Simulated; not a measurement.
# Ligand exchange: AuBr + SnH3(SH) → AuSH + SnH3Br

Species: AuBr (bromogold), singlet; SnH3(SH), singlet; AuSH `[SH][Au]`, singlet; SnH3Br `[Br][SnH3]`, singlet. The partners trade Br for SH: Au–Br and Sn–SH bonds give way to Au–SH and Sn–Br.

Shapes, held fixed at every level: PBE0-D4/def2-TZVP. Programs: an electronic-structure code. The zero-point and thermal change to 298 K, harmonic and unscaled (PBE0-D4/def2-TZVP), is -1.0 kJ/mol.

Estimate ΔH(298 K) of this reaction.

The highest level, CCSD(T)/def2-TZVPP, gives ΔH(298 K) = -29.4 kJ/mol; the levels span -40.6 to -22.2. The column of differences is taken from that level and isn't an error. No measured value is set beside it here. T1 is large for AuBr (0.022), AuSH (0.025), so single-reference values are less sure there. For atoms past krypton def2 sets carry core potentials with scalar relativity. Relativity is left out for Br. Outer-core shells of Au, Br, Sn are correlated in most correlated rows, in sets that cover them unevenly. Core time is wall time times threads, on shared x86 and Arm servers, and rough.

```json
{"level": "PBE-D4/def2-TZVPP", "kind": "GGA", "ΔH(298 K) (kJ/mol)": "-36.4", "less CCSD(T)/def2-TZVPP": "-7.0", "core time (sum over the molecules)": "10 s"}
{"level": "B3LYP-D4/def2-TZVPP", "kind": "global hybrid", "ΔH(298 K) (kJ/mol)": "-30.7", "less CCSD(T)/def2-TZVPP": "-1.3", "core time (sum over the molecules)": "14 s"}
{"level": "BHLYP-D4/def2-TZVPP", "kind": "global hybrid", "ΔH(298 K) (kJ/mol)": "-22.2", "less CCSD(T)/def2-TZVPP": "+7.2", "core time (sum over the molecules)": "11 s"}
{"level": "PBE0-D4/def2-TZVPP", "kind": "global hybrid", "ΔH(298 K) (kJ/mol)": "-29.8", "less CCSD(T)/def2-TZVPP": "-0.4", "core time (sum over the molecules)": "11 s"}
{"level": "r2SCAN0-D4/def2-TZVPP", "kind": "global hybrid", "ΔH(298 K) (kJ/mol)": "-31.8", "less CCSD(T)/def2-TZVPP": "-2.4", "core time (sum over the molecules)": "19 s"}
{"level": "MP2/def2-TZVPP", "kind": "perturbation theory", "ΔH(298 K) (kJ/mol)": "-40.6", "less CCSD(T)/def2-TZVPP": "-11.2", "core time (sum over the molecules)": "–"}
{"level": "CCSD/def2-TZVPP", "kind": "coupled cluster or CI", "ΔH(298 K) (kJ/mol)": "-26.0", "less CCSD(T)/def2-TZVPP": "+3.4", "core time (sum over the molecules)": "–"}
{"level": "CCSD(T)/def2-TZVPP", "kind": "coupled cluster or CI", "ΔH(298 K) (kJ/mol)": "-29.4", "less CCSD(T)/def2-TZVPP": "0.0", "core time (sum over the molecules)": "65 s"}
```

Wall times with 2 to 6 atoms in the input: PBE-D4/def2-TZVPP single point (4 runs), 0.65 to 1.9 s each; BHLYP-D4/def2-TZVPP single point (4 runs), 0.8 to 2.2 s each; PBE0-D4/def2-TZVPP single point (4 runs), 0.75 to 2 s each; B3LYP-D4/def2-TZVPP single point (4 runs), 0.95 to 2.9 s each; r2SCAN0-D4/def2-TZVPP single point (4 runs), 1.2 to 3.8 s each; CCSD(T)/def2-TZVPP single point (4 runs), 4.1 to 13 s each; PBE0-D4/def2-TZVP vibrational analysis (4 runs), 13 to 31 s each. They ran on 2 threads (processor not recorded). This isn't a like-for-like benchmark. The program was a development build.
